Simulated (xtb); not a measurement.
C$_{3}$F$_{6}$, charge -1, doublet, at a GFN2-xTB geometry (a state made from the parent by changing its charge; the spin is typed, not shown lowest), atoms displaced at random by about 0.06 Å a coordinate; GFN2-xTB (xtb).

This input is right and runs as meant.

xtb was given this input:
```
$ xtb mol.xyz --gfn 2 --chrg -1 --uhf 1 --ohess --json

# file mol.xyz
9

F      2.59855355    -0.19488834     0.52882825
C      1.35031784     0.20660464     0.78026930
F      1.26189375     1.57148832     0.37901400
C      0.31934523    -0.59384839     0.08386273
F      0.07243352    -1.86666419     0.54914953
C     -0.97369504    -0.06896921    -0.21380832
F     -1.80487506     0.58527355     0.69569590
F     -0.98652558     0.95084737    -1.30952638
F     -1.89460242    -0.79928285    -0.88606666
```

It converges to -34.98400 Eh.

Edit:
```diff
-$ xtb mol.xyz --gfn 2 --chrg -1 --uhf 1 --ohess --json
+$ xtb mol.xyz --gfn 2 --chrg -1 --uhf 1 --ohess --solvent --json
```

### Question
What happens when this is run?

### Answer
An option is misspelt. The program ignores the option; the run is otherwise unchanged.

Edit:
```diff
-$ xtb mol.xyz --gfn 2 --chrg -1 --uhf 1 --ohess --json
+$ xtb mol.xyz --gfn 3 --chrg -1 --uhf 1 --ohess --json
```

### Question
What happens when this is run?

### Answer
--gfn 3 names no method. The program accepts it and gives the same energy as the correct input, -34.98400 Eh, so here the slip does no harm.

Edit:
```diff
-$ xtb mol.xyz --gfn 2 --chrg -1 --uhf 1 --ohess --json
+$ xtb mol.xyz --gfn 2 --chrg -1 --uhf 1 --ohess --alpb thhf --json
```

### Question
Predict the outcome of the edited job.

### Answer
The solvent name is misspelt. The program stops before any SCF cycle: `-1- solv_model_loadInternalParam: solvent: 'thhf' is not parametrized`.
